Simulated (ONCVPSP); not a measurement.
LDA (Perdew-Wang 92) ONCV dataset for erbium, scalar-relativistic all-electron reference.

* Element: erbium
* Generator: ONCVPSP 4.0.1
* Type: optimised norm-conserving Vanderbilt (ONCV)
* Functional: LDA (Perdew-Wang 92)
* Relativity: scalar-relativistic
* Frozen core: [Kr] 4d10 4f11
* Valence charge: 11
* Reference configuration: 5s2 5p6 5d1.5 6s1.5
* Partial waves: 5s+6s: rc 1.95 bohr, ncon 5, nbas 9, qcut 7.4 1/bohr, 2 projectors; 5p: rc 0.55 bohr, ncon 4, nbas 7, qcut 17.6 1/bohr, 1 projector; 5d: rc 2.65 bohr, ncon 4, nbas 9, qcut 5.3 1/bohr, 2 projectors, debl 1.1 Ha; f scattering state at 0.22 Ha: rc 2.65 bohr, ncon 4, nbas 7, qcut 4.9 1/bohr, 2 projectors, debl 3.6 Ha
* Local potential: polynomial inside 0.45 bohr (lpopt 5, dvloc0 6 Ha)
* Core correction: Teter function, fcfact 5.25, rcfact 1.65

All-electron outer shells of the reference configuration (LDA (PZ), scalar-relativistic, ld1.x):

```
shell  level (eV)  outermost node (bohr)  outermost maximum (bohr)
   5s      -55.46                   0.60                      1.10
   5p      -29.23                   0.65                      1.26
   4f       -9.01                      –                      0.51
   6s       -4.38                   1.49                      3.18
   5d       -1.91                   0.73                      1.93
```

(1) Is a potential produced?

Answers

(1) No. ONCVPSP 4.0.1 stopped with "oncvpsp: lschvkbb ERROR 2 1 100": the bound-state solver with the separable projectors failed. The 5p radius of 0.55 bohr lies inside the outermost node of the all-electron wave at 0.65 bohr.

The ONCVPSP run behind this lasted 2.6 s of wall time on one thread (processor not recorded).
